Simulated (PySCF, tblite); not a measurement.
Computed geometry: GFN2-xTB, gas phase. One conformer each, none proved a minimum here. Atom numbers follow the mapped SMILES.

Question: Rank these C–C bonds from shortest to longest.
A. C7–C8 in `[CH3:1][S:2](=[O:3])(=[O:4])[c:5]1[cH:6][cH:7][c:8]([Cl:9])[cH:10][cH:11]1` with C1–S2–C5–C6 -89°
B. C6–C8 in `[CH3:1][CH2:2][n:3]1[cH:4][p:5][c:6]([CH3:7])[cH:8]1` with C1–C2–N3–C4 -87°
C. C4–C6 in `[CH:1]#[C:2][SiH2:3][C@H:4]([SiH3:5])[CH2:6][C:7]([F:8])([F:9])[F:10]` with C2–Si3–C4–Si5 67°, Si3–C4–C6–C7 -178°

Answer: B (1.364 Å), A (1.389 Å), C (1.527 Å).

- 1.364 Å: aromatic, substituted aromatic carbon to aromatic CH next to a ring nitrogen, in a 5-membered ring
- 1.389 Å: aromatic, aromatic CH carbon to aromatic C–Cl carbon, in a 6-membered ring
- 1.527 Å: drawn single, sp3 carbon bound to silicon to chain CH2 carbon

Question: Order these C–P–C angles, narrowest first.
A. C1–P5–C4 in `[cH:1]1[n:2][nH:3][cH:4][p:5]1`
B. C4–P5–C6 in `[CH3:1][CH2:2][n:3]1[cH:4][p:5][c:6]([CH3:7])[cH:8]1` with C1–C2–N3–C4 -87°
C. C4–P3–C9 in `[CH:1]#[C:2][P:3]1[CH2:4][CH2:5][C:6](=[O:7])[CH2:8][CH2:9]1` with C2–P3–C4–C5 -129°, P3–C4–C5–C6 69°, C4–C5–C6–O7 145°, C5–C6–C8–C9 -34°

Answer: A (85.7°), B (88.3°), C (97.2°).
